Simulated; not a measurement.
Ideal-gas functions of GaH5OSSi (`[SiH3][O][GaH][SH]`) at 600 K and 1 bar, from a frequency run at PBE0-D4/def2-TZVP.

Molar mass 150.92 g/mol, point group Cs (symmetry number 1), electronic degeneracy 1, moments of inertia 108.597, 324.615, 427.291 u Å². Harmonic wavenumbers (cm⁻¹, unscaled): 52, 86, 88, 181, 293, 409, 475, 503, 573, 714, 725, 746, 951, 957, 990, 1035, 2056, 2174, 2221, 2223, 2698.

Use S(trans) = R[1.5 ln M + 2.5 ln T − 1.1517]; rotational temperatures θ = 24.2544 K / I; S(rot) = R[ln(√π/σ · √(T³/θAθBθC)) + 1.5]; for each mode x = 1.438777 ν̃/T, S = R[x/(eˣ − 1) − ln(1 − e⁻ˣ)] and H = RT x/(eˣ − 1); 1 cm⁻¹ = 0.0119627 kJ/mol; R = 8.31446 J/(mol·K).

Q: By hand: the entropy, in J/(mol·K).

A: Translation 186.0. Rotation: θ = 0.2233, 0.0747, 0.0568 K, giving 126.0. Vibration, mode by mode: 25.63, 21.46, 21.27, 15.32, 11.42, 8.80, 7.67, 7.24, 6.30, 4.79, 4.69, 4.51, 3.06, 3.02, 2.84, 2.61, 0.36, 0.28, 0.26, 0.26, 0.10, in all 151.9. Electronic 0.0. Sum 463.9 J/(mol·K).

Q: By hand: H − E and G − E in kJ/mol, counted from the electronic energy.

A: Zero-point energy ½ × 20150 × 0.0119627 = 120.5; thermal vibration 42.7; translation, rotation and pV give 4 RT = 20.0. H − E = 183.2 kJ/mol, and G − E = 183.2 − 600 × 463.9/1000 = -95.1 kJ/mol.

Vibration gives 33 % of the entropy, 68.4 J/(mol·K) of it from the modes under 150 cm⁻¹: soft modes count most, and the harmonic formula is weakest for them. The sum counts one conformer and one mirror image; others add a mixing term.

Wall-clock times of runs on this molecule (9 atoms): PBE0-D4/def2-TZVP relaxation, 43 s; PBE0-D4/def2-TZVP vibrational analysis, 61 s. They ran on one NVIDIA H100 GPU, with 2 threads of AMD EPYC 7R13. The hosts and some GPUs were shared with other jobs. The program was a development build.
